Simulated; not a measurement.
The structure below was handed to an optimiser as a first guess. SiCl2(CH3)2, start shape: square pyramidal with the centre at the apex.

```xyz
11

Si    -0.5398    -0.5398     0.8375
C      1.1899    -0.5398     0.0309
H      1.9539    -0.5398     0.8084
H      1.3026    -1.4296    -0.5884
H      1.3026     0.3500    -0.5884
C     -0.5398     1.1899     0.0309
H     -0.5398     1.0854    -1.0540
H     -1.4296     1.7368     0.3428
H      0.3500     1.7368     0.3428
Cl    -2.5101    -0.5398    -0.0812
Cl    -0.5398    -2.5101    -0.0812
```
Charge 0, spin multiplicity 1.

**Question.** What does the optimisation end at, by PBE0/def2-TZVP, restricted?

**Answer.** After 19 energy evaluations the energy has fallen by 159.7 kcal/mol and the intended bonds are there, in a shape that is tetrahedral. The end point (C2v): minimum.

Final geometry:
```xyz
11

Si    -0.4362    -0.4379     0.0499
C      1.2881    -0.8018    -0.5191
H      2.0085    -0.5317     0.2570
H      1.4017    -1.8642    -0.7418
H      1.5172    -0.2320    -1.4231
C     -0.7510     1.3410     0.4578
H     -0.5786     1.9676    -0.4208
H     -1.7822     1.4819     0.7864
H     -0.0844     1.6700     1.2589
Cl    -1.7516    -1.0169    -1.4252
Cl    -0.8315    -1.5759     1.7202
```

Bonds are judged by distance (1.2 times the sum of covalent radii, 1.32 for bridging hydrogen, 1.5 where pieces are held stiffly; atoms across a flat four-ring of two O, N, S or halogen bridges, and doubly bridged s-block atoms, are not joined).
